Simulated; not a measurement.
Reactions of `Cl[SiH2][ZnH]`.

Isolated molecules relaxed with PBE0-D4/def2-TZVP; ΔE leaves out vibrations. CBS: MP2 limit from def2 TZ/QZ plus the TZ coupled-cluster correction, frozen cores. This one scheme is used for every species, atoms too. DFT in def2-TZVPP. No spin–orbit coupling; open shells (•) take unrestricted orbitals. Spin–orbit coupling would lower the free atoms: a little for Cl, Si. Bonds to Zn are less sure, by a few kJ/mol each and by 10 to 20 or more in all where they break to atoms, as the def2 sets lack core-valence functions. Scalar relativity is left out up to krypton. Each species was taken in one conformer, which may not be the lowest.

```
                                                             reaction  CCSD(T)/CBS(def2) (kJ/mol)
        `Cl[SiH2][ZnH]` + `C[SiH2]O` → `C[SiH2][O][ZnH]` + `[SiH3]Cl`                         -62
                       `Cl[SiH2][ZnH]` → Cl• + 3 H• + Si• + Zn (atom)                        1405
                   `Cl[SiH2][ZnH]` + `FCS` → `FCS[SiH2]Cl` + `[ZnH2]`                         -39
`Cl[SiH2][ZnH]` + `CCO[SiH2]Cl` → `Cl[SiH2]O[SiH2]Cl` + `C[CH2][ZnH]`                           ?
     `Cl[SiH2][ZnH]` + `N[SiH](O)O` → `O[SiH](O)N[SiH2]Cl` + `[ZnH2]`                           ?
  `Cl[SiH2][ZnH]` + `C1=C[SiH2]1` → `[ZnH][C]1=C[SiH2]1` + `[SiH3]Cl`                          -2
                         `Cl[SiH2][ZnH]` + H₂ → `[ZnH2]` + `[SiH3]Cl`                           2
             `Cl[SiH2][ZnH]` + `O[SiH3]` → `O[SiH2][SiH2][ZnH]` + HCl                          86
                 `Cl[SiH2][ZnH]` + `BNC` → `BN(C)[SiH2]Cl` + `[ZnH2]`                           ?
                               `Cl[SiH2][ZnH]` → `[SiH]Cl` + `[ZnH2]`                         216
```

(1) Fill in the missing values. (Estimate.)

Largest T1 diagnostic: 0.017, for Zn (atom).

Answers

(1) The calculation gave: `Cl[SiH2][ZnH]` + `CCO[SiH2]Cl` → `Cl[SiH2]O[SiH2]Cl` + `C[CH2][ZnH]`: -150.5 kJ/mol; `Cl[SiH2][ZnH]` + `N[SiH](O)O` → `O[SiH](O)N[SiH2]Cl` + `[ZnH2]`: -53.1 kJ/mol; `Cl[SiH2][ZnH]` + `BNC` → `BN(C)[SiH2]Cl` + `[ZnH2]`: -29.6 kJ/mol.

Wall times of runs on species here (2 to 12 atoms): PBE0-D4/def2-TZVPP single point (21 runs), 0.05 to 7 s each on 2 to 4 threads, plus one NVIDIA H100 GPU for one of the runs; PBE0-D4/def2-TZVP vibrational analysis (18 runs), 0.15 s to 5.1 min each on 2 to 4 threads, plus one NVIDIA H100 GPU for one of the runs. They ran on various AMD EPYC, Arm Neoverse and Intel Xeon processors (where recorded). Some hosts and some GPUs were shared, so the times are rough. The program was a development build.
